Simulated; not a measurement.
ZnMe(vinyl) (C₃H₆Zn). The state is a singlet with charge 0. Geometry PBE-D4/def2-SVP, basis def2-TZVP.

```xyz
10

Zn    0.2997   -0.4517    0.0506
C     0.6498   -2.1262   -0.8709
H     0.9618   -1.9521   -1.9219
H    -0.2513   -2.7740   -0.8909
H     1.4609   -2.6963   -0.3714
C    -0.0595    1.2230    0.9564
C    -0.9209    2.1631    0.5109
H     0.4626    1.4549    1.9072
H    -1.5006    2.0484   -0.4236
H    -1.1025    3.1108    1.0536
```

```
run  HOMO (eV)  LUMO (eV)
  A      -6.28      -1.73
  B      -9.62       1.31
  C      -7.29      -0.60
  D      -6.13      -1.49
  E     -10.01       1.42
  F      -7.45      -0.48
```

LC-ωPBE has ω = 0.4 bohr⁻¹.

Problem. The runs used LC-ωPBE, LDA (SPW92), PBE, PBE0, r2SCAN0, ωB97X-V. Estimate which is which.

Solution. A LDA (SPW92) (0 % exact exchange); B ωB97X-V (range-separated); C PBE0 (25 % exact exchange); D PBE (0 % exact exchange); E LC-ωPBE (range-separated); F r2SCAN0 (25 % exact exchange). Exact exchange lowers occupied and raises empty levels; among semilocal functionals meta-GGAs tend to open the gap a little, and such runs are hard to tell apart. The gap grows from 4.55 eV (LDA (SPW92)) to 11.43 eV (LC-ωPBE).

Run times: 6 timed runs behind this (inputs of 10 atoms) needed 0.95 to 7.5 s of wall time each (median 2.6 s), on 4 threads of Arm Neoverse V1. For example: PBE-D4/def2-TZVP single point, 1.6 s; wB97X-V/def2-TZVP single point, 7.5 s. The times give a sense of scale, and aren't a controlled comparison. The hosts were shared, and the program was a development build.
